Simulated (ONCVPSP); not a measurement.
Cutoff test, At, ONCV

At (Z = 85), optimised norm-conserving Vanderbilt (ONCV), made with ONCVPSP 4.0.1 (PBEsol, fully relativistic). Core [Xe] 4f14, reference 5d10 6s2 6p3 (charge +2). Waves: 6s: rc 1.40 bohr, ncon 3, nbas 7, qcut 3.8 1/bohr, 2 projectors, debl 4 Ha; 6p: rc 2.20 bohr, ncon 4, nbas 7, qcut 4.1 1/bohr, 3 projectors, debl 3.2 Ha; 5d: rc 1.55 bohr, ncon 3, nbas 7, qcut 9.4 1/bohr, 1 projector. Local part: polynomial inside 1.10 bohr (lpopt 5, dvloc0 0 Ha). Core correction: none.

Open shells are filled in proportion to 2j + 1.

**Question.** For each optimised wave give the share of its norm inside rc, the residual kinetic energy above qcut (Ha) and the cutoffs (Ha) for errors of 10, 1, 0.1 and 0.01 mHa per electron.

**Answer.**

```json
{"wave": "6s", "norm inside rc": "0.188", "residual KE": "1.9e-02", "10 mHa": "25.6", "1 mHa": "80.3", "0.1 mHa": "96.7", "0.01 mHa": "not reached"}
{"wave": "s projector 2", "norm inside rc": "0.047", "residual KE": "7.5e-02", "10 mHa": "9.3", "1 mHa": "16.1", "0.1 mHa": "50.6", "0.01 mHa": "100.4"}
{"wave": "6p j=3/2", "norm inside rc": "0.427", "residual KE": "3.3e-04", "10 mHa": "5.0", "1 mHa": "7.4", "0.1 mHa": "13.4", "0.01 mHa": "26.3"}
{"wave": "p projector 2 j=3/2", "norm inside rc": "0.070", "residual KE": "3.5e-03", "10 mHa": "7.5", "1 mHa": "9.9", "0.1 mHa": "24.5", "0.01 mHa": "38.5"}
{"wave": "p projector 3 j=3/2", "norm inside rc": "0.078", "residual KE": "1.3e-01", "10 mHa": "16.2", "1 mHa": "47.0", "0.1 mHa": "56.1", "0.01 mHa": "68.6"}
{"wave": "6p j=1/2", "norm inside rc": "0.561", "residual KE": "1.0e-03", "10 mHa": "5.3", "1 mHa": "8.8", "0.1 mHa": "25.6", "0.01 mHa": "31.1"}
{"wave": "p projector 2 j=1/2", "norm inside rc": "0.081", "residual KE": "7.9e-03", "10 mHa": "8.2", "1 mHa": "17.1", "0.1 mHa": "34.7", "0.01 mHa": "40.8"}
{"wave": "p projector 3 j=1/2", "norm inside rc": "0.088", "residual KE": "1.3e-01", "10 mHa": "12.8", "1 mHa": "28.6", "0.1 mHa": "40.0", "0.01 mHa": "56.9"}
{"wave": "5d j=5/2", "norm inside rc": "0.852", "residual KE": "1.7e-07", "10 mHa": "24.0", "1 mHa": "29.9", "0.1 mHa": "34.6", "0.01 mHa": "38.5"}
{"wave": "5d j=3/2", "norm inside rc": "0.873", "residual KE": "3.8e-07", "10 mHa": "25.1", "1 mHa": "31.0", "0.1 mHa": "35.8", "0.01 mHa": "39.5"}
```

The occupied waves need 80 Ha and 97 Ha for 1 and 0.1 mHa. Note: ghosts flagged at negative energy: s at -170.1 eV; GHOST(+) flagged for p3/2 at 29.9 eV, p1/2 at 63.1 eV, s at 257.9 eV. A true bound ghost makes a file unfit for plane-wave use.

The ONCVPSP run behind this took 6 s of wall time on one thread (processor not recorded).
